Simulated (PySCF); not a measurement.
C$_{3}$H$_{8}$OSi (SMILES C=C[SiH2]OC), singlet, at a GFN2-xTB geometry, atoms displaced at random by about 0.03 Å a coordinate. Base run: TPSS/6-31G, gradient (PySCF).

Input for PySCF:
```python
from pyscf import gto, scf, dft

mol = gto.M(
    atom='''
Si    0.04363852   -0.78878860    0.40329559
C    -1.75641092   -0.29771196   -0.01118711
C    -2.10740583    0.75912855   -0.54505827
O     0.88339678    0.46363451   -0.14739886
C     2.27033840    0.72220061   -0.13583438
H     0.30974750   -0.93416477    1.81653422
H     0.52738479   -1.97847405   -0.28023362
H    -2.50726662   -1.03119916    0.36886414
H    -3.21610199    0.98196023   -0.72426171
H    -1.45657511    1.51418779   -0.89553702
H     2.61895818    0.68187825    0.88646983
H     2.49159105    1.70862860   -0.61702670
H     2.79735399   -0.10586958   -0.74044832
''',
    basis='6-31g',
    verbose=4,
)

mf = dft.RKS(mol)
mf.xc = 'tpss'
mf.kernel()
g = mf.nuc_grad_method()
grad = g.kernel()
```

The coordinate followed is y of atom 12.

Each row names what was changed in the base input (with any setting that the change needs).

```tsv
change	dE/dx (Eh/bohr)	net force (Eh/bohr)
base	0.013159	0.000049
grids.level = 0; grid_response = on	0.013489	0.000000
finite difference step (bohr) = 0.2; conv_tol = 1e-11	___	-
density fitting = on	0.013179	0.000049
finite difference step (bohr) = 1e-3; conv_tol = 1e-11	0.013156	-
conv_tol = 1e-6	0.013162	0.000049
conv_tol = 1e-4	0.013167	0.000049
grids.level = 5; grid_response = off	0.013158	0.000005
density fitting = on; auxbasis_response = off	0.013139	0.001260
finite difference step (bohr) = 1e-4; conv_tol = 1e-11	0.013156	-
conv_tol = 1e-11	0.013159	0.000049
grids.level = 1; grid_response = off	0.013166	0.000282
```

Task: Some entries are withheld; supply them.

Result: 
- finite difference step (bohr) = 0.2; conv_tol = 1e-11, dE/dx (Eh/bohr): 0.009157

The net force is zero for an exact gradient.
